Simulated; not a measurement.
Isomers of CH3GeNS, relaxed with PBE0-D4/def2-TZVP; electronic energies, one conformer each and not always the lowest. Functionals use def2-TZVPP; CBS adds triple-zeta CCSD(T) − MP2 to the MP2 limit of def2-TZVPP and def2-QZVPP.

Outer-core shells of Ge are correlated without core-valence functions. Scalar relativity is left out up to krypton. Spin–orbit coupling is left out.

Order them by energy at frozen-core CCSD(T)/CBS, lowest first. (An estimate is asked.)
A. `S=C=[N][GeH3]`
B. `S=[C]1[NH][GeH2]1`
C. `N#C[S][GeH3]`
D. `N#[C][GeH2][SH]`

D (0.0 kJ/mol), A (24.5 kJ/mol), C (55.1 kJ/mol), B (181.7 kJ/mol).

How do PBE0-D4, PBE-D4, r2SCAN-D4, B3LYP-D4 place them (kJ/mol, against `N#[C][GeH2][SH]`)? (An estimate is asked.)

The program gave:
| isomer | PBE0-D4 | PBE-D4 | r2SCAN-D4 | B3LYP-D4 |
| --- | --- | --- | --- | --- |
| `S=[C]1[NH][GeH2]1` | 145.1 | 124.8 | 141.8 | 160.7 |
| `S=C=[N][GeH3]` | -1.5 | -10.7 | -10.9 | -1.7 |
| `N#C[S][GeH3]` | 42.1 | 34.8 | 40.9 | 43.7 |

B3LYP here is the variant with VWN-RPA as its local correlation; programs differ in this.

Wall times of runs on species here (7 atoms): PBE-D4/def2-TZVPP single point (4 runs), 1.6 to 3.2 s each; PBE0-D4/def2-TZVP vibrational analysis (4 runs), 61 s to 2.3 min each. They ran on 2 threads of various AMD EPYC, Arm Neoverse and Intel Xeon processors. The hosts were shared, so the times are rough. The program was a development build.
